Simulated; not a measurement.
Q: The flerovium ion Fl12+ is in [Rn] 5f14 6d2. Calculated with a radial shooting solver on a logarithmic mesh with Libxc functionals: scalar-relativistic Kohn-Sham, PBEsol, spin-polarised, spherical densities, finite nucleus; Fermi nuclear charge, rms radius of each element as measured or else 0.836 A^(1/3) + 0.57 fm. Open shells are filled with parallel spins first. One electron is removed from 6s, 5f, 6p, 6d in turn, with full relaxation. Which removal costs least, and what does each cost?

A: 6d 194.12 eV; 6p 265.20 eV; 5f 300.02 eV; 6s 357.92 eV. The 6d electron leaves first.

Run times: 5 timed runs behind this took 0.43 to 0.44 s of wall time each (median 0.44 s), on one thread (processor not recorded).
